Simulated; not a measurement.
Ra3+, 85 electrons, occupied as [Xe] 4f14 5d9.5 6s2 6p5 7s0.5 (fractional occupations, a model configuration). Method: Dirac Kohn-Sham, PBE, spin-unpolarised, spherical densities, finite nucleus; open shells are shared between the two j in proportion to 2j + 1; Fermi nuclear charge, rms radius 5.7211 fm; computed with a radial shooting solver on a logarithmic mesh with Libxc functionals.

X-ray form factor f0, the Fourier transform of the density (f0(0) = 85):

sin(theta)/lambda (1/angstrom)  f0 (electrons)
0.05                                    83.995
0.1                                     81.300
0.15                                    77.605
0.2                                     73.536
0.25                                    69.486
0.3                                     65.652
0.4                                     58.842
0.5                                     53.025
0.6                                     47.955
0.8                                     39.679
1                                       33.395
1.25                                    27.300
1.5                                     22.571
2                                       16.643

Timing: the calculation behind this needed 0.2 s on one thread (processor not recorded).
